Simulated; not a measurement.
Consider the formal exchange of groups at the Se–Si bond: `C[Se][SiH2]F` + `BC` → `CB[Se]C` + `F[SiH3]`.

Computed with an electronic-structure code on PBE0-D4/def2-TZVP structures; ΔE is electronic, products minus reactants. CCSD(T)/CBS is the MP2 limit (def2-TZVPP, def2-QZVPP) plus CCSD(T) − MP2 in def2-TZVPP, frozen cores. This one scheme is used for every species. DFT in def2-TZVPP. B3LYP here is the variant with VWN-RPA as its local correlation; programs differ in this. For Se outer-core shells are correlated without core-valence functions, which leaves a few kJ/mol of doubt a bond. Scalar relativity is left out up to krypton. One conformer a species, not always the lowest.

`C[Se][SiH2]F`:

Z-matrix (Å, degrees):
```
C
Se 1 1.962
H 1 1.088 2 110.6
H 1 1.088 2 110.6 3 123.1
H 1 1.088 2 106.0 3 -118.4
Si 2 2.258 1 93.4 3 -61.9
F 6 1.597 2 107.8 1 -179.2
H 6 1.484 2 111.1 1 -60.4
H 6 1.484 2 111.3 1 62.1
```

`BC`:

Cartesian coordinates in Å:
```
B 0.486 -0.189 0.708
C -0.391 0.212 -0.504
H 1.652 0.090 0.743
H 0.036 -0.844 1.605
H -0.051 1.092 -1.053
H -0.271 -0.639 -1.198
H -1.461 0.279 -0.301
```

`CB[Se]C`:

Cartesian coordinates in Å:
```
C -1.624 0.526 1.356
B -0.360 0.010 0.604
Se -0.062 0.469 -1.221
C 1.621 -0.437 -1.603
H -2.196 -0.327 1.739
H -1.318 1.093 2.243
H -2.295 1.152 0.765
H 0.459 -0.683 1.135
H 1.948 -0.958 -0.706
H 1.465 -1.146 -2.414
H 2.362 0.303 -1.899
```

`F[SiH3]`:

```xyz
5

F    -0.432    0.994   -1.121
Si    0.011   -0.026    0.029
H     1.491   -0.100    0.040
H    -0.575   -1.352   -0.273
H    -0.495    0.484    1.325
```

```
             level  ΔE (kJ/mol)  difference from CCSD(T)/CBS
       LDA (SPW92)        -52.3                        -11.1
            B97M-V        -42.0                         -0.8
          BHLYP-D4        -34.1                          7.1
      CAM-B3LYP-D4        -38.9                          2.3
           ωB97M-V        -36.6                          4.6
              BLYP        -42.8                         -1.6
            r2SCAN        -41.6                         -0.4
              PBE0        -40.9                          0.3
             B3LYP        -40.1                          1.1
             BHLYP        -36.3                          4.9
         CAM-B3LYP        -39.7                          1.5
      MP2/def2-SVP        -54.5                        -13.3
     HF/def2-TZVPP        -29.0                         12.2
    MP2/def2-TZVPP        -46.0                         -4.8
SCS-MP2/def2-QZVPP        -40.5                          0.7
      HF/CBS(def2)        -28.3                         12.9
       CCSD(T)/CBS        -41.2                            0
```

Largest T1 diagnostic among the species: 0.012.

In def2-TZVPP, CCSD(T) changes the Hartree–Fock value by −17.2 kJ/mol (the triples alone add −3.1 kJ/mol) and MP2 changes it by −16.9 kJ/mol. At CCSD(T), def2-SVP lies −14.7 kJ/mol from the extrapolated value and def2-TZVPP −5.1 kJ/mol. From PBE to PBE0 (25 % exact exchange), in def2-TZVPP and without D4, ΔE moves by +4.1 kJ/mol.

CCSD(T)/CBS has its own doubt, a few kJ/mol and more with outer-core shells, so smaller differences from it don't rank the levels.

Wall times of runs on species here (5 to 11 atoms): PBE0-D4/def2-TZVPP single point (4 runs), 0.55 to 2.7 s each on 2 to 4 threads; CAM-B3LYP-D4/def2-TZVPP single point (4 runs), 0.7 to 3.2 s each on 2 to 4 threads; B3LYP-D4/def2-TZVPP single point (4 runs), 0.85 to 4.1 s each on 2 to 4 threads; CCSD(T)/def2-QZVPP single point (2 runs), 6.5 to 13 s each on 2 threads, plus one NVIDIA H100 GPU for one of the runs; MP2/def2-QZVPP single point (2 runs), 18 to 20 s each on 4 threads; PBE0-D4/def2-TZVP vibrational analysis (4 runs), 7.5 s to 2 min each on 2 to 4 threads. They ran on Arm Neoverse V1 or Intel Xeon Platinum 8375C (where recorded). Some hosts and some GPUs were shared with other jobs. The program was a development build.
